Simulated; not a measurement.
Input (RI-MP2/cc-pV(T+d)Z):
A basis named .json is the Basis Set Exchange file of that set.

Input:
```yaml
crystal:
  periodic: [false, false, false]
  atoms:
    - {symbol: Al, position_ang: [-0.15526539, -0.72569440, -0.28210757]}
    - {symbol: C, position_ang: [0.39017292, 1.03799155, 0.41475884]}
    - {symbol: H, position_ang: [-0.08535335, 1.20433579, 1.38767278]}
    - {symbol: H, position_ang: [0.02484031, 1.82089132, -0.25900463]}
    - {symbol: H, position_ang: [1.46645436, 1.16248934, 0.53339726]}
    - {symbol: H, position_ang: [-1.72852874, -0.98163855, -0.48322008]}
basis:
  gaussian:
    orbitals: cc-pV_T+d_Z.json
    fitting: {mean_field: def2-universal-jkfit, correlation: cc-pVTZ-RIFIT.json}
magnetization: {spin_polarized: true, initial_magnetization: 1}
correlation: {method: mp2, electrons: outside_noble_gas}
```

Output:

```
Functional definition: HF
integrals: 0.04 GiB planned
275 factors; integrals over basis functions are off by at most 1.2e0 eV
323 factors; integrals over basis functions are off by at most 7.5e-1 eV
mean field: 0.20 GiB planned
mean field evaluation 1: about -7673.8049 eV, gradient 2.0e1 eV
mean field evaluation 2: about -7675.7485 eV, gradient 9.0e0 eV
mean field evaluation 4: about -7676.3017 eV, gradient 5.4e-1 eV
mean field evaluation 8: about -7676.3122 eV, gradient 2.4e-6 eV
mean field -7676.31220546 eV, -282.0992703592 hartree, gradient 2.4e-6 eV, S^2 0.754336; 0 other end points of the search recorded, 0 dependent functions left out
6 core orbitals not correlated
reference -7676.31220546 eV, -282.0992703592 hartree; 6, 5 occupied and 113, 114 virtual orbitals, 323 factors
second order -6.66036422 eV of doubles, -0.00000000 eV of singles
Total energy: -7682.97256967 eV, -282.3440342296 hartree
```

It need not be the lowest isomer of its formula.
